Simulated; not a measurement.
A set of 12 reactions (isomerisation), with CCSD(T)/CBS values in kJ/mol:

```csv
reaction,ΔE
`C[SiH2]O[SiH2]Cl` → `O[SiH2][SiH2]CCl`,309.8
`O[SiH2]OC(O)F` → `OC(O)(F)O[SiH3]`,139.3
`C=COBC` → `B/C=C(\C)O`,114.0
`C[SiH](Cl)N=C=O` → `C[Si](O)(Cl)C#N`,-41.3
`F[Si]1([GeH3])CO1` → `F[CH2][GeH]1[O][SiH2]1`,140.6
`OCB[SiH3]` → `COB[SiH3]`,-146.3
`FC([SiH3])B[SiH3]` → `B[Si](C)(F)[SiH3]`,-221.9
`FC[SiH2][SnH2][F]` → `F[SiH2][CH](F)[SnH3]`,-27.7
`CCNC` → `CC(C)N`,-40.5
`OC1([SiH3])CC1` → `C=CCO[SiH3]`,-115.8
`C[SiH2]CBr` → `CC[SiH2]Br`,-106.7
`C=C(O)[SiH2]O` → `O=C(O)C[SiH3]`,26.1
```

Calculated with an electronic-structure code (gas phase, PBE0-D4/def2-TZVP geometries, no zero-point term in ΔE). CBS: MP2 limit from def2 TZ/QZ plus the TZ coupled-cluster correction, frozen cores. Functionals use def2-TZVPP. B3LYP here is the variant with VWN-RPA as its local correlation; programs differ in this. def2 core potentials past Kr. For Br, Ge, Sn outer-core shells are correlated without core-valence functions, which leaves a few kJ/mol of doubt a bond. Scalar relativity is left out up to krypton. One conformer a species, not always the lowest.

**Question.** Give the mean, mean absolute and largest difference (level minus CCSD(T)/CBS, kJ/mol) for: PBE-D4, r2SCAN-D4, B3LYP-D4, PBE, PBE0, HF/def2-TZVPP, MP2/def2-TZVPP, SCS-MP2/def2-TZVPP, CCSD/def2-TZVPP, CCSD(T)/def2-TZVPP, MP2/def2-QZVPP, HF/CBS(def2), MP2/CBS(def2), CCSD/CBS(def2). (An estimate is asked.)

**Answer.** The program gave:
```json
{"level": "PBE-D4", "mean": "3.5", "mean absolute": "17.9", "largest": "48.1"}
{"level": "r2SCAN-D4", "mean": "3.4", "mean absolute": "9.3", "largest": "41.1"}
{"level": "B3LYP-D4", "mean": "2.4", "mean absolute": "7.1", "largest": "32.3"}
{"level": "PBE", "mean": "3.4", "mean absolute": "17.8", "largest": "49.4"}
{"level": "PBE0", "mean": "3.0", "mean absolute": "13.6", "largest": "41.9"}
{"level": "HF/def2-TZVPP", "mean": "-1.7", "mean absolute": "12.7", "largest": "-34.5"}
{"level": "MP2/def2-TZVPP", "mean": "0.1", "mean absolute": "4.7", "largest": "11.4"}
{"level": "SCS-MP2/def2-TZVPP", "mean": "-1.0", "mean absolute": "3.4", "largest": "10.2"}
{"level": "CCSD/def2-TZVPP", "mean": "-1.2", "mean absolute": "3.1", "largest": "-8.1"}
{"level": "CCSD(T)/def2-TZVPP", "mean": "-1.3", "mean absolute": "3.2", "largest": "-8.7"}
{"level": "MP2/def2-QZVPP", "mean": "1.0", "mean absolute": "4.6", "largest": "13.4"}
{"level": "HF/CBS(def2)", "mean": "-1.0", "mean absolute": "13.1", "largest": "-36.3"}
{"level": "MP2/CBS(def2)", "mean": "1.4", "mean absolute": "4.8", "largest": "13.2"}
{"level": "CCSD/CBS(def2)", "mean": "0.1", "mean absolute": "2.3", "largest": "-5.2"}
```

The largest T1 diagnostic in the set is 0.014, for `COB[SiH3]` (customary mark 0.02).

CCSD(T)/CBS is a level of theory with its own doubt, and the functionals carry their triple-zeta basis error, so these figures describe this set and don't rank the functionals.

Wall-clock times of runs on species here (10 to 13 atoms): PBE-D4/def2-TZVPP single point (24 runs), 0.95 to 5.5 s each on 2 to 4 threads; PBE0-D4/def2-TZVPP single point (24 runs), 0.85 to 7.5 s each on 2 to 4 threads; B3LYP-D4/def2-TZVPP single point (24 runs), 1.4 to 12 s each on 2 to 4 threads; MP2/def2-QZVPP single point (24 runs), 2.8 to 46 s each on 2 to 4 threads, plus one NVIDIA H100 GPU for 2 of the runs; PBE0-D4/def2-TZVP vibrational analysis (11 runs), 1.7 to 5.6 min each on 2 to 4 threads; CCSD(T)/def2-TZVPP single point (24 runs), 4.7 s to 8.7 min each on 2 to 4 threads, plus one NVIDIA H100 GPU for 2 of the runs. They ran on various AMD EPYC, Arm Neoverse and Intel Xeon processors (where recorded). Some hosts and some GPUs were shared, and the program was a development build.
